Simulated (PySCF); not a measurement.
Species: CH₃ClNO₄S₂ (charge -1).
Numbering: `[CH3:1][S:2](=[O:3])(=[O:4])[N-:5][S:6](=[O:7])(=[O:8])[Cl:9]` (hydrogens: H10, H11, H12 on C1)

Geometry (PBE0-D3(BJ)/def2-SVP, Å), atoms numbered from 1 in this order:
```xyz
12
CH3ClNO4S2 angstrom
C     -1.4396   -0.0939   -0.4410
S     -0.4422    1.1780    0.3201
O     -0.6899    2.4149   -0.4152
O     -0.7431    1.1562    1.7508
N      1.1182    0.7722    0.0066
S      1.6890   -0.6435    0.3437
O      3.1346   -0.6208    0.4582
O      0.9134   -1.4723    1.2610
Cl     1.3938   -1.7457   -1.5609
H     -2.4802    0.2321   -0.3143
H     -1.1651   -0.1676   -1.4999
H     -1.2467   -1.0400    0.0792
```

Linear response at PBE0/def2-SVPD (PySCF, frozen core in the response, non-relativistic). Isolated species at its PBE0-D3(BJ)/def2-SVP geometry (one conformer only). The geometry's basis has no diffuse functions, a weakness for an anion.

Static isotropic polarisability: 98.46 au (14.59 Å³), principal values 82.7, 97.5, 115.2 au.

**Question.** What is the polarisability at 1064 nm and at the sodium D line?

**Answer.** 99.44 au at 1064 nm (+1.0 %), 101.81 au at 589.3 nm (+3.4 %). The rise at 589.3 nm is 3.43 times that at 1064 nm; a pure ω² law gives 3.26. The lowest singlet lies at 265 nm, shorter than both wavelengths.

**Question.** What is the isotropic C6 coefficient between two such ions, C6 = (3/π)∫α(iω)² dω?

**Answer.** 3949 au (Eh·bohr⁶) by a ten-point quadrature over imaginary frequencies, which is 2360 eV·Å⁶ or 228 J·nm⁶/mol.

**Question.** Which effective excitation energy ω̄ makes London's formula C6 = (3/4)α²ω̄ exact here?

**Answer.** ω̄ = 4·C6/(3α²) = 0.543 Eh = 14.8 eV. A one-pole form α(ω) = α/(1 − ω²/ω̄²) fitted to the 1064 nm value gives 11.7 eV. London's choice of the ionisation energy (5.85 eV, ΔSCF at the same level) gives C6 = 1560 au, 60 % too low.

**Question.** How anisotropic is the static polarisability, by Δα² = ½[(α1 − α2)² + (α2 − α3)² + (α3 − α1)²]?

**Answer.** Δα = 28.2 au, or 0.29 of the isotropic value.

**Question.** How many electrons N does the Slater–Kirkwood formula C6 = (3/4)·√N·α^(3/2) need to give this C6?

**Answer.** N = (4·C6/3)²/α³ = 29.0; the species has 98 electrons in all.

**Question.** The lowest 10 singlets have (eV, f): 4.67, 0.022; 5.06, 0.011; 5.22, 0.006; 5.68, 0.005; 6.12, 0.021; 6.16, 0.051; 6.37, 0.095; 6.70, 0.023; 6.73, 0.021; 6.82, 0.013. What share of the static polarisability do they carry in the sum over states α = Σ f/ω²?

**Answer.** 5.42 au, 5.5 % of α; the largest term, 1.74 au, is that of the state at 6.37 eV. Their oscillator strengths add up to 0.27. Higher states carry the rest.

Time: 2.8 min; peak memory 0.94 GiB. Hardware: one thread, AMD EPYC 9R45 (x86_64), no GPU (shared host). This is the whole response run at PBE0/def2-SVPD, SCF included.
